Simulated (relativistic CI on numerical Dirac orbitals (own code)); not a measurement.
# What each ingredient does to the levels of Fr⁶⁷⁺

Base calculation: Dirac-Coulomb-Breit CI, KLI orbitals optimised for each configuration, a model potential for QED, unscaled Slater integrals.

CI space (outside the closed core [Ne]): 3s²3p⁶3d², 3s²3p⁵3d³, 3s3p⁶3d³, 3s²3p⁶3d4s, 3s²3p⁶3d4p, 3s²3p⁶3d4d, 3s²3p⁵3d²4s, 3s²3p⁶3d4f, 3s²3p⁵3d²4p, 3s²3p⁵3d²4d, 3p⁶3d⁴, 3p⁵3d⁵, 3p⁵3d⁴4s, 3p⁶3d³4s, 3p⁵3d³4s². Double excitations out of closed p, d and f shells are left out; levels of such configurations are missing from the list, as are those of other unlisted configurations, and high levels can miss mixing partners. These lack a partner that the ground configuration has and come out too high: 3s²3p⁵3d²4p, 3s²3p⁵3d²4d.

Variants: (1) QED terms removed; (2) non-relativistic limit. Shifts of the energy above 3s²3p⁶3d² ³F2, in eV, for the lowest level and the first level of each name with at least 55 % of one term (blank where a level changes its place among those of its configuration and J or its character, or is not in the variant):

| Level | Base | Δ(1) | Δ(2) |
| --- | --- | --- | --- |
| 3s²3p⁶3d² ³F2 | 0.000 | 0.000 | 0.000 |
| 3s²3p⁶3d² ³P0 | 30.750 | -0.001 | -13.483 |
| 3s²3p⁶3d² ³F3 | 157.184 | -0.381 | -157.184 |
| 3s²3p⁶3d² ¹G4 | 174.436 | -0.382 |  |
| 3s²3p⁶3d² ³P1 | 177.056 | -0.378 | -159.789 |
| 3s²3p⁶3d² ³F4 | 324.284 | -0.761 |  |
| 3s²3p⁶3d² ¹S0 | 366.290 | -0.756 | -306.737 |
| 3s²3p⁵3d³ ³I°7 | 662.326 | +1.009 | -337.943 |
| 3s²3p⁵3d³ ³P°1 | 665.293 | +1.010 |  |

At this charge energies of transitions that change n are usually good to better than 1 %, and those within a shell (Δn = 0) to a few per cent.

Ionisation energy from the two ground configurations alone: base 7852.7 eV. The NIST ASD value (theoretical) is 7850 eV.

LS names give the leading component of a level, which can be under half, so a name can repeat, a term be missing and a line seem to break the LS rules.

Run times: 3 timed runs behind this took 0.58 to 1.1 s of wall time each, on one thread of Intel Xeon Platinum 8488C (Sapphire Rapids). The hosts were shared, so the times are rough.
